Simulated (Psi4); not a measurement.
H$_{2}$OSSe (SMILES O[Se]S), singlet, geometry from GFN2-xTB.

Psi4 was given this input:
```
memory 2 GB

molecule mol {
0 1
  Se    0.495935   -0.106239    0.364911
  O     0.014354   -1.739846   -0.246886
  H     0.468731   -1.950508   -1.068095
  S    -0.967298    1.154748   -0.602222
  H    -1.968582    1.005436    0.271757
}

set basis aug-cc-pvdz
set reference rks

energy('r2scan')
print_variables()
```

Q: What does this run give for the total energy, number of basis functions, nuclear repulsion energy?

A: 
```
Quantity                          Result
-------------------------  -------------
total energy               -2876.0788 Eh
number of basis functions            104
nuclear repulsion energy     263.7154 Eh
```
